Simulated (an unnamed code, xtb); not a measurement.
Relaxing a trial structure of CHF2OZn+

The starting geometry of this gas-phase singlet has its atoms placed at random.

```yaml
atoms:
  - { symbol: C, position_ang: [0.8808, 0.2289, -1.7064] }
  - { symbol: F, position_ang: [1.4904, 0.6167, 0.0216] }
  - { symbol: F, position_ang: [-1.5914, 0.4545, 0.3201] }
  - { symbol: O, position_ang: [-0.1491, 0.3637, -0.4865] }
  - { symbol: Zn, position_ang: [0.3368, -0.7054, 1.5233] }
  - { symbol: H, position_ang: [-0.6826, -0.8152, 0.3341] }
```

Question: One run relaxed it with r2SCAN-D4/def2-SVP. What is a likely outcome?

Answer: It ends as a structure with F3 bridging Zn5 and H6, given below by its coordinates. Distances that change by over a tenth: C1–O4 (1.60 → 1.15 Å). Contacts that open: Zn5–H6 (1.57 → 2.72 Å). Contacts that close: F2–Zn5 (2.31 → 1.72 Å), F3–Zn5 (2.55 → 2.01 Å), F3–H6 (1.56 → 0.94 Å), O4–Zn5 (2.33 → 2.05 Å).

The energy falls by 14.30 eV over 43 steps:

| step | E − E(last) (eV) |
| --- | --- |
| 1 | 14.296 |
| 6 | 7.527 |
| 10 | 3.305 |
| 15 | 1.912 |
| 20 | 1.441 |
| 24 | 1.038 |
| 29 | 0.348 |
| 34 | 0.076 |
| 38 | 0.015 |
| 43 | 0.000 |

Final geometry (Å):

```json
{"atom": "C", "x (Å)": "1.0834", "y (Å)": "2.5282", "z (Å)": "-0.4025"}
{"atom": "F", "x (Å)": "1.2070", "y (Å)": "-2.1020", "z (Å)": "-0.6460"}
{"atom": "F", "x (Å)": "-1.3060", "y (Å)": "-0.2480", "z (Å)": "0.6475"}
{"atom": "O", "x (Å)": "0.8027", "y (Å)": "1.4172", "z (Å)": "-0.3105"}
{"atom": "Zn", "x (Å)": "0.4687", "y (Å)": "-0.6044", "z (Å)": "-0.2275"}
{"atom": "H", "x (Å)": "-1.9708", "y (Å)": "-0.8477", "z (Å)": "0.9453"}
```

From the same start GFN2-xTB ends elsewhere, differing in C1–F2 (1.26 against 4.64 Å here), C1–F3 (1.54 against 3.81 Å here), F2–Zn5 (4.02 against 1.72 Å here), F3–H6 (3.43 against 0.94 Å here), O4–Zn5 (4.11 against 2.05 Å here), Zn5–H6 (1.46 against 2.72 Å here).

From so rough a start the end depends on the optimiser's path, so another program may land elsewhere. No frequencies were run, so the end isn't proven a minimum. Run with the unnamed code, 4.6 min on 1 thread of Intel(R) Xeon(R) Processor @ 2.50GHz (Skylake/Cascade Lake), with other jobs on the host.
